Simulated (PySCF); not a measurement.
Positional isomers: azulene boryl. All species are isolated molecules in the gas phase. One relaxed conformer stands for each flexible species; it need not be the lowest. Strings in code marks are SMILES. All members: neutral, multiplicity 1. Level: PBE0-D3(BJ)/def2-TZVP // PBE0-D3(BJ)/def2-SVP (PySCF). Delta-SCF ions had no search for a lower state.  The removal energy is E(N − 1 electrons) − E(N electrons) at the parent's geometry; ε(HOMO) is measured against the vacuum level.

| species | −ε(HOMO) (eV) | vertical ionisation energy (Delta-SCF) (eV) |
|---|---|---|
| `Bc1ccccc2cccc1-2` (H–B–C–C torsion 0°) | 5.87 | 7.41 |
| `Bc1cc2cccccc-2c1` (H–B–C–C torsion 0°) | 5.92 | withheld |
| `Bc1ccc2cccc-2cc1` (H–B–C–C torsion 0°) | 5.93 | 7.46 |
| `Bc1cccc2cccc-2c1` (H–B–C–C torsion 0°) | 6.09 | 7.59 |
| `Bc1ccc2cccccc1-2` (H–B–C–C torsion 0°) | 6.19 | 7.69 |

**Question.** Fit vertical ionisation energy (Delta-SCF) = a + b·x to the 4 complete rows by least squares, with x = −ε(HOMO) in eV. Give a, b and the rms residual, and predict the withheld value.

**Answer.** Means of the 4 rows: x̄ = 6.02, ȳ = 7.5375 eV. Σ(x − x̄)² = 0.0644 and Σ(x − x̄)(y − ȳ) = 0.0557, so b = 0.865 and a = ȳ − b·x̄ = 2.330 eV. The rms residual is 0.005 eV. At x = 5.92 the line gives 7.45 eV. The run for `Bc1cc2cccccc-2c1` (H–B–C–C torsion 0°) gave 7.44 eV, so the line is off by 0.01 eV, within twice the rms residual.

Codes: PySCF.
